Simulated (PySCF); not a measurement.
## cis-Hf(H2O)2Cl4: computed shieldings and shifts

cis-Hf(H2O)2Cl4, Cl4H4HfO2, point group C2.

Bonds: Hf1-O2 2.317 Å, Hf1-Cl5 2.359 Å, Hf1-O6 2.320 Å, Hf1-Cl9 2.359 Å, Hf1-Cl10 2.413 Å, Hf1-Cl11 2.410 Å. O2 carries H3, H4; O6 carries H7, H8.

GIAO calculations in PySCF 2.14 on the PBE0-D3(BJ)/def2-SVP structure: isolated species, scalar relativity only through the core potential, equivalent atoms averaged; basis pcSseg-1 (def2-TZVP on Hf).

**Question.** Give the isotropic shieldings (ppm) with B3LYP, PBE0.

**Answer.** 
```tsv
atoms	environment	B3LYP	PBE0
Cl5/Cl9	chlorine bonded to Hf	479	500
Cl10/Cl11	chlorine bonded to Hf	604	624
O2/O6	oxygen bonded to Hf, 2 H	270.5	273.3
H3/H4/H7/H8	hydrogen on an oxygen bonded to Hf	27.97	27.87
HOMO–LUMO gap (eV)	–	6.67	7.14
```

**Question.** And the chemical shifts, against references computed in the same way?

**Answer.** 
| atoms | nucleus, reference | B3LYP | PBE0 |
| --- | --- | --- | --- |
| Cl5/Cl9 | ³⁵Cl, HCl | 452 | 443 |
| Cl10/Cl11 | ³⁵Cl, HCl | 327 | 319 |
| O2/O6 | ¹⁷O, H2O | 63.5 | 61.3 |
| H3/H4/H7/H8 | ¹H, TMS | 3.41 | 3.40 |

**Question.** Which part of the shielding of Cl5/Cl9 depends on the functional?

**Answer.** Diamagnetic: B3LYP 1150, PBE0 1149 ppm; paramagnetic: B3LYP -671, PBE0 -649 ppm. The diamagnetic part, set mainly by inner electrons, hardly moves; the paramagnetic part goes with low-lying magnetically allowed excitations and carries the spread.

Hf is described by an effective core potential, so it has no shielding of its own here; spin–orbit effects on the atoms bonded to it, which can be large, are absent, and the values of these neighbours are rough. Experimental scales use liquid or dissolved standards, which lie at an offset from isolated H2O (liquid H2O: subtract about 36 ppm).

Wall time of the runs with 11 atoms in the input: B3LYP/pcSseg-1 Hf:def2-TZVP NMR shielding, 26 s; PBE0/pcSseg-1 Hf:def2-TZVP NMR shielding, 40 s. They ran on one thread of Arm Neoverse V1. The times give a sense of scale, and aren't a controlled comparison. The hosts were shared with other jobs.
